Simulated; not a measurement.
Reactions of `B[S][GeH3]`.

Program: an electronic-structure code. Geometries: PBE0-D4/def2-TZVP. ΔE: electronic, gas phase. CCSD(T)/CBS is the MP2 limit (def2-TZVPP, def2-QZVPP) plus CCSD(T) − MP2 in def2-TZVPP, frozen cores. This one scheme is used for every species. Functionals use def2-TZVPP. For Ga, Ge, Se outer-core shells are correlated without core-valence functions, which leaves a few kJ/mol of doubt a bond. Scalar relativity is left out up to krypton. One conformer a species, not always the lowest.

```
                                                       reaction  CCSD(T)/CBS(def2) (eV)
          `B[S][GeH3]` + `CC=[Se]` → `C[C]([GeH3])=[Se]` + `BS`                    0.52
`B[S][GeH3]` + `[SH][GaH][Cl]` → `B[S][GaH][Cl]` + `[SH][GeH3]`                    0.10
 `B[S][GeH3]` + `C[Si](N)(O)F` → `BN[Si](C)(O)F` + `[SH][GeH3]`                       ?
     `B[S][GeH3]` + `CN[SiH2]F` → `BN(C)[SiH2]F` + `[SH][GeH3]`                   -0.42
```

Fill in the missing values. (An estimate is asked.)

Computed: `B[S][GeH3]` + `C[Si](N)(O)F` → `BN[Si](C)(O)F` + `[SH][GeH3]`: -0.41 eV.

Largest T1 diagnostic: 0.016, for `CC=[Se]`.

Wall times of runs on species here: PBE0-D4/def2-TZVP vibrational analysis (9 runs), 8 s to 5 min each. They ran on 2 to 4 threads of various AMD EPYC, Arm Neoverse and Intel Xeon processors (where recorded), plus one NVIDIA H100 GPU for one of the runs. Some shared hosts and GPUs; development build.
